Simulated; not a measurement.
Species: Es XIII. Configuration: [Hg] 5f(5/2: 6, 7/2: 0) 6p(1/2: 1, 3/2: 0) (not the ground configuration). Calculated with a radial shooting solver on a logarithmic mesh with Libxc functionals: Dirac Kohn-Sham, relativistic LDA (MacDonald-Vosko exchange, VWN5 correlation), spin-unpolarised, spherical densities, finite nucleus; Fermi nuclear charge, rms radius 5.85 fm (estimated from 0.836 A^(1/3) + 0.57 fm). Some entries of the table are withheld. Estimate them.

| orbital | occ. | eigenvalue (hartree) | r(max) (bohr) | <r^2> (bohr^2) |
|---|---|---|---|---|
| 1s1/2 | 2 | -5058.752 | 0.007116 | 0.0002139 |
| 2s1/2 | 2 | -979.1129 | 0.04350 | (1) |
| 2p1/2 | 2 | -948.3434 | 0.03033 | 0.002100 |
| 2p3/2 | 4 | -747.9068 | 0.04016 | 0.003254 |
| 3s1/2 | 2 | -258.7170 | (2) | 0.02014 |
| 3p1/2 | 2 | -244.3553 | 0.1134 | 0.01791 |
| 3p3/2 | 4 | -197.2162 | 0.1327 | 0.02392 |
| 3d3/2 | 4 | -174.5723 | 0.1013 | 0.01775 |
| 3d5/2 | 6 | -165.3764 | 0.1064 | 0.01933 |
| 4s1/2 | 2 | -74.18722 | 0.2729 | 0.09182 |
| 4p1/2 | 2 | -67.49948 | 0.2679 | 0.09054 |
| 4p3/2 | 4 | -54.72684 | 0.3047 | 0.1163 |
| 4d3/2 | 4 | -44.12523 | (3) | 0.1133 |
| 4d5/2 | 6 | -41.82782 | (4) | 0.1211 |
| 4f5/2 | 6 | (5) | (6) | 0.1098 |
| 4f7/2 | 8 | (7) | (8) | 0.1134 |
| 5s1/2 | 2 | -22.72367 | 0.5548 | 0.3728 |
| 5p1/2 | 2 | -19.95155 | 0.5657 | 0.3961 |
| 5p3/2 | 4 | -16.59456 | 0.6381 | 0.5050 |
| 5d3/2 | 4 | -12.48245 | 0.6734 | 0.5955 |
| 5d5/2 | 6 | -11.96345 | 0.6956 | 0.6355 |
| 6s1/2 | 2 | -8.79524 | 1.108 | 1.464 |
| 6p1/2 | 1 | -7.79775 | 1.168 | 1.645 |
| 5f5/2 | 6 | -7.25532 | 0.7934 | 0.9444 |
| 5f7/2 | 0 | -7.15842 | 0.8058 | 0.9721 |
| 6p3/2 | 0 | -6.94764 | 1.306 | 2.022 |

Answer. 
(1) 2s1/2 <r^2> (bohr^2): 0.003107
(2) 3s1/2 r(max) (bohr): 0.1232
(3) 4d3/2 r(max) (bohr): 0.2910
(4) 4d5/2 r(max) (bohr): 0.3012
(5) 4f5/2 eigenvalue (hartree): -27.79063
(6) 4f5/2 r(max) (bohr): 0.2512
(7) 4f7/2 eigenvalue (hartree): -27.15267
(8) 4f7/2 r(max) (bohr): 0.2556

Cost: the run behind this needed 0.25 s on one thread (processor not recorded).
